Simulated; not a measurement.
The numbers below are computed, except where a source is named.
Species: Cm III. Configuration: [Rn] 5f6.5 6d1.5 (fractional occupations, a model configuration). Code: a radial shooting solver on a logarithmic mesh with Libxc functionals. Model: Dirac Kohn-Sham, PBE, spin-unpolarised, spherical densities, point nucleus; open shells are shared between the two j in proportion to 2j + 1.

Normalised radial functions P(r) = r R(r) (large component), r in bohr:

```
   r/bohr * 6s1/2 (the largest magnitude, 1.04, reaches the edge; | marks zero)
 0.000524                             |*
0.0007158                             | *
0.0009701                             | *
 0.001325                             | *
 0.001796                             |  *
 0.002454                             |  *
 0.003326                             |   *
 0.004543                             |   *
 0.006158                             |   *
 0.008412                             |  *
   0.0114                             |*
  0.01558                            *|
  0.02111                          *  |
  0.02884                        *    |
   0.0394                        *    |
  0.05339                           * |
  0.07294                             |   *
  0.09886                             |       *
   0.1351                             |   *
    0.183                       *     |
   0.2501                   *         |
   0.3389                             |*
    0.463                             |              *
   0.6275                             |        *
   0.8572               *             |
    1.162  *                          |
    1.587       *                     |
    2.168                   *         |
    2.939                           * |
    4.015                             *
    5.441                             *
    7.433                             *
```

6s1/2: eigenvalue -71.312 eV, 5 radial nodes at r = 0.0142, 0.0591, 0.152, 0.334, 0.717 bohr, <r> = 1.34 bohr, 90 % of the charge inside 1.90 bohr.

Run time: the run behind this took 0.33 s on one thread (processor not recorded).
